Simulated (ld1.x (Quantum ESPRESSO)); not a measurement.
# Pseudopotential generation for Ba: PAW, LDA (PZ), scalar-relativistic.

Input for ld1.x (Quantum ESPRESSO) 7.5:

```
&input
   title='Ba', zed=56., rel=1, dft='PZ', iswitch=3,
   config='[Xe] 5d0 6s2 6p0',
   nld=3, rlderiv=5.20, eminld=-2.0, emaxld=5.0, deld=0.02
 /
 &inputp
   pseudotype=3, lpaw=.true., tm=.true., lloc=-1, rcloc=3.50,
   nlcc=.true., new_core_ps=.true.,
   which_augfun='PSQ', rmatch_augfun=3.10,
   file_pseudopw='Ba.UPF', file_wfcaegen='ae.wfc', file_wfcncgen='nc.wfc', file_beta='beta', file_chi='chi', file_wfcusgen='us.wfc'
 /
6
6S  1  0   2.00   0.00  4.00  4.80  0.0
6S  1  0   0.00   0.25  4.00  4.80  0.0
6P  2  1   0.00   0.00  3.40  3.85  0.0
6P  2  1   0.00   1.75  3.40  3.85  0.0
5D  3  2   0.00   0.00  4.10  4.80  0.0
5D  3  2   0.00   0.75  4.10  4.80  0.0
 &test
   configts(1)='5d0 6s2 6p0'
 /
```

Command:

```bash
ld1.x < Ba.in > Ba.out
```

The program printed (shortened: banner, matrices, multipoles, cross overlaps and the repeated all-electron block are left out):

```
[... start of the log left out ...]
     s(2S/2S) =  1.000000  <r> =   0.1098  <r2> =    0.0142  r(max) =   0.0930
     s(2P/2P) =  1.000000  <r> =   0.0962  <r2> =    0.0113  r(max) =   0.0742
     s(3S/3S) =  1.000000  <r> =   0.2924  <r2> =    0.0977  r(max) =   0.2657
     s(3P/3P) =  1.000000  <r> =   0.2903  <r2> =    0.0977  r(max) =   0.2624
     s(4S/4S) =  1.000000  <r> =   0.6742  <r2> =    0.5132  r(max) =   0.6217
     s(4P/4P) =  1.000000  <r> =   0.7160  <r2> =    0.5833  r(max) =   0.6535
     s(3D/3D) =  1.000000  <r> =   0.2667  <r2> =    0.0840  r(max) =   0.2148
     s(5S/5S) =  1.000000  <r> =   1.6354  <r2> =    3.0102  r(max) =   1.4728
     s(5P/5P) =  1.000000  <r> =   1.9218  <r2> =    4.1998  r(max) =   1.6689
     s(4D/4D) =  1.000000  <r> =   0.8010  <r2> =    0.7458  r(max) =   0.6957
     s(5D/5D) =  1.000000  <r> =   3.5265  <r2> =   15.1818  r(max) =   2.5210
     s(6S/6S) =  1.000000  <r> =   4.7186  <r2> =   25.1933  r(max) =   4.0538
     s(6P/6P) =  1.000000  <r> =   6.3560  <r2> =   46.0110  r(max) =   5.4040

     ------------------------ End of All-electron run ------------------------

     --------------------- Generating PAW atomic setup --------------------

      Generating local potential from pseudized AE potential:
      Matching radius rcloc =   3.5000

      Local pseudo, rcloc= 3.489 Estimated cut-off energy=     2.00 Ry

      Computing core charge for nlcc:

       r > 3.12 : true rho core
      Core charge pseudized with two Bessel functions
      Integrated core pseudo-charge :   7.59
      Wfc-us  6S rcutus= 4.829  Estimated cut-off energy=     5.42 Ry

 %%%%%%%%%%%%%%%%%%%%%%%%%%%%%%%%%%%%%%%%%%%%%%%%%%%%%%%%%%%%%%%%%%%%%%%%%%%%%%
     Error in routine find_q (1):
     problem finding q
 %%%%%%%%%%%%%%%%%%%%%%%%%%%%%%%%%%%%%%%%%%%%%%%%%%%%%%%%%%%%%%%%%%%%%%%%%%%%%%

     stopping ...
```

The run stopped because no Bessel wave vectors were found that match the logarithmic derivative at the chosen radius.

The run took about 0.1 s on one core of a shared server CPU.
